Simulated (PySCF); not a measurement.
Spectrum to structure. Level of theory: TDDFT PBE0/def2-SVPD, vertical, gas phase, core orbitals frozen in the response (PySCF 2.14.0, density-fitted response routines). Geometries: PBE0-D3(BJ)/def2-SVP, one conformer each.

```json
{"state": "S1", "ν̃ (cm⁻¹)": "56390", "f": "0.0053", "main configurations (H = HOMO, L = LUMO)": "H→L (70%), H→L+1 (26%)"}
{"state": "S2", "ν̃ (cm⁻¹)": "59790", "f": "0.025", "main configurations (H = HOMO, L = LUMO)": "H→L+1 (47%), H→L (27%), H→L+2 (21%)"}
{"state": "S3", "ν̃ (cm⁻¹)": "60970", "f": "0.0000", "main configurations (H = HOMO, L = LUMO)": "H→L+3 (96%)"}
{"state": "S4", "ν̃ (cm⁻¹)": "61400", "f": "0.0019", "main configurations (H = HOMO, L = LUMO)": "H→L+2 (74%), H→L+1 (20%)"}
{"state": "S5", "ν̃ (cm⁻¹)": "70590", "f": "0.011", "main configurations (H = HOMO, L = LUMO)": "H→L+5 (42%), H-1→L (33%), H→L+4 (11%)"}
{"state": "S6", "ν̃ (cm⁻¹)": "70760", "f": "0.0099", "main configurations (H = HOMO, L = LUMO)": "H-1→L (43%), H→L+5 (25%), H→L+4 (21%)"}
```

Question: Which structure fits?
A. `CCC(=O)OC`
B. `CC(=O)C=C=S`
C. `FC(F)C1COC1`

Answer: C. Its S1, at 6.99 eV, is the highest among the candidates; the nearest of the others has S1 at 5.98 eV. S1 is HOMO→LUMO (70%), HOMO→LUMO+1 (26%). Löwdin shares by element: HOMO oxygen 56%, carbon 20% or more, hydrogen 6% or more (atoms not listed hold the other 18%); LUMO carbon 33% or more, oxygen 11%, hydrogen 8% or more (atoms not listed hold the other 48%). At the same level the other candidates give, for their lowest levels:
- `CCC(=O)OC`: 5.98 eV (f 0.001); 7.50 eV (f 0.016); 8.02 eV (f 0.105); 8.21 eV (f 0.013); 8.34 eV (f 0.004); T1 5.42 eV; HOMO -8.07, LUMO 0.28 eV
- `CC(=O)C=C=S`: 2.62 eV (f 0.000); 3.74 eV (f 0.008); 4.11 eV (f 0.000); 5.16 eV (f 0.331); 5.86 eV (f 0.000); T1 2.28 eV; HOMO -7.24, LUMO -2.87 eV

Shape of the structure used: `[F:1][CH:2]([F:3])[CH:4]1[CH2:5][O:6][CH2:7]1`: F1–C2–C4–C5 -167°.
Triplets come from the Tamm–Dancoff approximation.

Timing: 3 timed runs behind this (TDDFT PBE0/def2-SVPD; inputs of 10 to 14 atoms) needed 62 s of wall time each, on one thread (processor not recorded).
